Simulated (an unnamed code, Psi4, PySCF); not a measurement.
CH5BO2S, singlet, at a GFN2-xTB geometry, atoms displaced at random by about 0.08 Å a coordinate. Base run: PBE/STO-3G, gradient in PySCF.

PySCF was given this input:
```python
from pyscf import gto, scf, dft

mol = gto.Mole()
mol.atom = '''
    B    -0.56676222    0.26885018    0.12479096
    O    -1.71456513    0.53476841    0.53276537
    H    -1.64802766    1.08324514    1.46523470
    O    -0.68050543   -0.54483247   -0.97273477
    C     0.59577563   -1.16766423   -1.68916534
    H     0.52625759   -2.39080221   -1.47077650
    H     0.28368766   -0.92537152   -2.67949271
    H     1.62621884   -0.85112819   -1.39579886
    S     1.05406995    0.35929847    0.98901316
    H     0.60396611    1.11750742    1.89537921
'''
mol.basis = 'sto-3g'
mol.verbose = 3
mol.build()

mf = dft.RKS(mol)
mf.xc = 'pbe'
mf.kernel()
g = mf.nuc_grad_method()
grad = g.kernel()
```

Programs used: unnamed code, Psi4, PySCF; a row that names a program was run with it.

The coordinate followed is z of atom 6.

Each row names what was changed in the base input (with any setting that the change needs).

| change | dE/dx (Eh/bohr) | net force (Eh/bohr) |
|---|---|---|
| base | 0.016178 | 0.000047 |
| code = unnamed | 0.016178 | 0.000000 |
| finite difference step (bohr) = 0.2; conv_tol = 1e-11 | 0.016210 | - |
| grids.level = 1; grid_response = off | 0.016180 | 0.001322 |
| finite difference step (bohr) = 1e-4; conv_tol = 1e-11 | 0.016178 | - |
| grids.level = 0; grid_response = off | 0.016297 | 0.034629 |
| code = psi4 | 0.016174 | 0.000193 |
| conv_tol = 1e-6 | 0.016174 | 0.000047 |
| density fitting = on | 0.016174 | 0.000047 |
| grids.level = 5; grid_response = off | 0.016178 | 0.000003 |
| finite difference step (bohr) = 1e-3; conv_tol = 1e-11 | 0.016178 | - |
| conv_tol = 1e-11 | 0.016178 | 0.000047 |

The net force is zero for an exact gradient.
